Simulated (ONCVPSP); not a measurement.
## Building the ONCV potential for Cm (Z = 96) (PBE, scalar-relativistic).

Input for ONCVPSP 4.0.1:

```
# ATOM AND REFERENCE CONFIGURATION
# atsym  z   nc   nv     iexc    psfile
  Cm 96.00   15    2        4      upf
#
#   n    l    f
    1    0    2.00
    2    0    2.00
    2    1    6.00
    3    0    2.00
    3    1    6.00
    3    2   10.00
    4    0    2.00
    4    1    6.00
    4    2   10.00
    4    3   14.00
    5    0    2.00
    5    1    6.00
    5    2   10.00
    6    0    2.00
    6    1    6.00
    5    3    8.00
    7    0    2.00
#
# PSEUDOPOTENTIAL AND OPTIMIZATION
# lmax
    3
#
#   l,   rc,      ep,       ncon, nbas, qcut
    0    3.30    0.00    4    7    2.00
    1    3.20    0.21    4    9    3.00
    2    2.95    0.43    5    9    3.30
    3    1.70    0.00    4    8   11.00
#
# LOCAL POTENTIAL
# lloc, lpopt,  rc(5),   dvloc0
    4    5    1.15    0.00
#
# VANDERBILT-KLEINMAN-BYLANDER PROJECTORs
# l, nproj, debl
    0    2    2.70
    1    1    3.70
    2    2    3.80
    3    2    1.70
#
# MODEL CORE CHARGE
# icmod, fcfact, rcfact
    3    3.75    1.30
#
# LOG DERIVATIVE ANALYSIS
# epsh1, epsh2, depsh
   -2.00    5.00    0.02
#
# OUTPUT GRID
# rlmax, drl
    6.00    0.01
#
# TEST CONFIGURATIONS
# ncnf
    4
# nvcnf
#   n    l    f
    3
    5    3    7.00
    7    0    2.00
    6    2    1.00
#
    3
    5    3    7.00
    7    0    1.00
    6    2    1.00
#
    3
    5    3    7.00
    7    0    0.00
    6    2    1.00
#
    2
    5    3    8.00
    7    0    1.00
#
```

Command:

```bash
oncvpsp.x < Cm.dat > Cm.out
```

Resulting log (shortened: citation, most of the input echo, consistency checks and plot data are left out):

```
ONCVPSP  (Optimized Norm-Conservinng Vanderbilt PSeudopotential)
scalar-relativistic version 4.0.1

#   n    l    f        energy (Ha)
    1    0    2.00    -4.7399736E+03
    2    0    2.00    -9.0091737E+02
    2    1    6.00    -7.3570834E+02
    3    0    2.00    -2.3053009E+02
    3    1    6.00    -1.8517835E+02
    3    2   10.00    -1.4864410E+02
    4    0    2.00    -6.0167356E+01
    4    1    6.00    -4.5394387E+01
    4    2   10.00    -3.1499034E+01
    4    3   14.00    -1.7095185E+01
    5    0    2.00    -1.3570681E+01
    5    1    6.00    -8.9131478E+00
    5    2   10.00    -4.2736995E+00
    6    0    2.00    -1.9343004E+00
    6    1    6.00    -8.5660617E-01
    5    3    8.00    -1.1262764E-01
    7    0    2.00    -1.4354386E-01

Reference configufation results
  iterations    36
  all-electron total energy (Ha)   -3.12257827D+04

Begin loop to  construct optimized pseudo wave functions
and semi-local pseudopoentials for all angular momenta

   Wellstate for l =  0  n = 10
     eigenvalue =   2.5565
     asymptotic potential =   3.0565
     half-point radius =  5.5698

Calculating optimized projector #   1

 for l=   0

    Fraction of norm inside rc  0.338382
    Optimizing pswf for qcut=   2.00 a_B^-1,  ecut=   1.99 Ha
    Residual kinetic energy error=  8.50D-04 Ha
 ERROR pspot:  first pseudo wave function has node,          program will stop
 ERROR pspot: try changing psp parameters for this l
```

The run stopped because the optimised pseudo-wave of the first projector has a node, so the radial equation cannot be inverted for a potential.

The run took about 0.63 s on one core of a shared server CPU.
